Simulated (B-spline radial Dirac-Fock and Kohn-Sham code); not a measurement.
## How core holes in Db²⁺ decay

System: dubnium as Db²⁺ in the configuration [Rn] 5f14 6d2 7s1 (predicted ground configuration).

Input file task.json (cfg lists n, l and occupation; rrms is the nuclear radius in fm):

```json
{"items": [{
  "Z": 105,
  "q": 2,
  "cfg": [[1, 0, 2], [2, 0, 2], [2, 1, 6], [3, 0, 2], [3, 1, 6], [3, 2, 10], [4, 0, 2], [4, 1, 6], [4, 2, 10], [4, 3, 14], [5, 0, 2], [5, 1, 6], [5, 2, 10], [5, 3, 14], [6, 0, 2], [6, 1, 6], [6, 2, 2], [7, 0, 1]],
  "A": 268,
  "rrms": 5.9599,
  "do": ["binding", "quiet", "decay"],
  "holes": ["K", "L1", "L2", "L3", "M1", "M2", "M3", "M4", "M5", "N1", "N2", "N3", "N4", "N5", "N6", "N7"]
}]}
```

Run with: `python xray_run.py task.json out`

Model: independent-particle rates on relativistic LDA orbitals of the hole state (multipoles up to L = 3, Coulomb Auger matrix elements, transition energies from Dirac-Fock). Program: a radial finite-basis atomic code.

Partial widths are in eV. Coster-Kronig decay leaves a hole in the same principal shell; its rates are the weakest part of the model, often 1.5 to 2.5 times too large and more for N holes. Holes without an open Auger channel, or with an unreliable SCF state, are not listed.

| hole | radiative | Auger | Coster-Kronig | total | fluorescence yield | lifetime (fs) |
| --- | --- | --- | --- | --- | --- | --- |
| K | 153 | 2.74 | 0 | 156 | 0.982 | 0.00422 |
| L1 | 4.96 | 2.45 | 11.4 | 18.8 | 0.263 | 0.0350 |
| L2 | 8.19 | 3.18 | 2.53 | 13.9 | 0.589 | 0.0473 |
| L3 | 6.62 | 5.37 | 0 | 12.0 | 0.552 | 0.0549 |
| M1 | 0.274 | 1.99 | 19.3 | 21.5 | 0.0127 | 0.0306 |
| M2 | 0.275 | 2.06 | 15.0 | 17.3 | 0.0159 | 0.0380 |
| M3 | 0.310 | 3.28 | 9.81 | 13.4 | 0.0231 | 0.0491 |
| M4 | 0.441 | 4.55 | 0.585 | 5.58 | 0.0790 | 0.118 |
| M5 | 0.398 | 4.94 | 0 | 5.34 | 0.0746 | 0.123 |
| N1 | 0.0212 | 0.732 | 13.1 | 13.9 | 0.00152 | 0.0474 |
| N2 | 0.0243 | 0.777 | 12.9 | 13.7 | ? | ? |
| N3 | 0.0155 | 0.925 | 9.55 | 10.5 | 0.00148 | 0.0627 |
| N4 | 0.0114 | 1.10 | 5.69 | 6.80 | 0.00168 | 0.0968 |
| N5 | 0.00901 | 1.26 | 5.30 | 6.56 | 0.00137 | 0.100 |
| N6 | 0.000402 | 1.17 | 0 | 1.17 | 0.000345 | 0.565 |
| N7 | 0.000348 | 1.23 | 0 | 1.23 | 0.000284 | 0.537 |

Q: What are the fluorescence yield and the lifetime of the N2 hole?

A: The yield is the radiative width over the total, 0.00177, and the lifetime is ħ/Γ = 0.0479 fs.

Values without a named source are computed, but for edge energies of neutral atoms, which are taken from tables.
